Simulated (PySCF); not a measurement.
**How the method moves the HOMO and LUMO of `N#CC(F)(F)[BH2-][NH3+]`**

C2H5BF2N2.
Geometry (PBE0-D3(BJ)/def2-SVP, Å), atoms numbered from 1 in this order:
```xyz
12
C2H5BF2N2 angstrom
N      3.3542   -0.2345   -0.4132
C      2.2489   -0.3739   -0.1056
C      0.8232   -0.4991    0.2396
F      0.7052   -0.4616    1.6102
F      0.4055   -1.7615   -0.1163
B     -0.1327    0.6153   -0.4369
N     -1.5854    0.1893    0.1254
H     -0.1606    0.5143   -1.6490
H      0.1092    1.7342   -0.0248
H     -2.3193    0.8126   -0.2098
H     -1.8087   -0.7661   -0.1638
H     -1.5832    0.2073    1.1482
```

Basis pcSseg-1 throughout (PySCF), one geometry. The structure is a single PBE0-D3(BJ)/def2-SVP conformer in the gas phase; no vibrational or solvent corrections.

Problem. How do the orbital energies, the gap and the dipole change with the method?

Solution. 
```
   method           kind  HOMO (eV)  LUMO (eV)  gap (eV)  μ (D)  SCF cycles
     BLYP            GGA      -7.14      -1.23      5.91   7.95          16
      KT3            GGA      -7.35      -1.40      5.95   7.87          16
     BP86            GGA      -7.35      -1.17      6.19   8.03          15
      LDA            LDA      -7.40      -1.38      6.02   8.08          15
     PBE0  global hybrid      -8.82      -0.29      8.53   8.08          14
BHandHLYP  global hybrid     -10.31       0.42     10.73   8.13          13
       HF   Hartree–Fock     -12.47       2.73     15.20   8.29          13
```

The HOMO spans 5.33 eV, from BLYP down to HF, and the gap runs from 5.91 eV (BLYP) to 15.20 eV (HF). Over the methods BLYP (0 %), KT3 (0 %), BP86 (0 %), LDA (0 %), PBE0 (25 %), BHandHLYP (50 %), HF (100 %), a straight line through the gap against the share of exact exchange rises by 0.92 eV for each 10 % (correlation coefficient 0.999). The dipole ranges from 7.87 D (KT3) to 8.29 D (HF). This basis has no diffuse functions.

Wall-clock times with 12 atoms in the input: HF/pcSseg-1 NMR shielding, 4 s; BHandHLYP/pcSseg-1 NMR shielding, 7.7 s; PBE0/pcSseg-1 NMR shielding, 7.9 s; LDA/pcSseg-1 NMR shielding, 9.9 s; BP86/pcSseg-1 NMR shielding, 12 s; BLYP/pcSseg-1 NMR shielding, 13 s; KT3/pcSseg-1 NMR shielding, 13 s. They ran on one thread of Intel Xeon 6975P-C. The times give a sense of scale, and aren't a controlled comparison. The hosts were shared with other jobs.
